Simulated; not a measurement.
Q: All-electron atom: Po71+ in [Ne] 3s2 3p1 (the NIST ground configuration). Method: scalar-relativistic Kohn-Sham, r2SCAN, spin-polarised, spherical densities, finite nucleus; open shells are filled with parallel spins first (spin-orbit coupling, left out, can overturn this in heavy ions); meta-GGA in the generalised Kohn-Sham scheme; Fermi nuclear charge, rms radius 5.5628 fm; computed with a radial shooting solver on a logarithmic mesh with Libxc functionals. Some entries of the table are withheld. Estimate them.

| orbital | occ. | eigenvalue (Ry) | <r> (bohr) |
|---|---|---|---|
| 1s up | 1 | -7336.788 | 0.01553 |
| 1s down | 1 | -7336.251 | 0.01553 |
| 2s up | 1 | -1694.868 | 0.06458 |
| 2s down | 1 | -1694.620 | 0.06457 |
| 2p up | 3 | -1515.602 | 0.05874 |
| 2p down | 3 | -1515.140 | 0.05874 |
| 3s up | 1 | -690.1503 | 0.1561 |
| 3s down | 1 | -688.3036 | 0.1561 |
| 3p up | 1 | (1) | 0.1550 |
| 3p down | 0 | (2) | 0.1551 |
| 3d up | 0 | -598.0155 | (3) |
| 3d down | 0 | -596.6317 | (4) |
| 4s up | 0 | -365.9083 | 0.2903 |
| 4s down | 0 | -364.0845 | 0.2883 |

A: 
(1) 3p up eigenvalue (Ry): -637.5625
(2) 3p down eigenvalue (Ry): -635.7799
(3) 3d up <r> (bohr): 0.1372
(4) 3d down <r> (bohr): 0.1371

The run behind this took 0.11 s of wall time on one thread (processor not recorded).
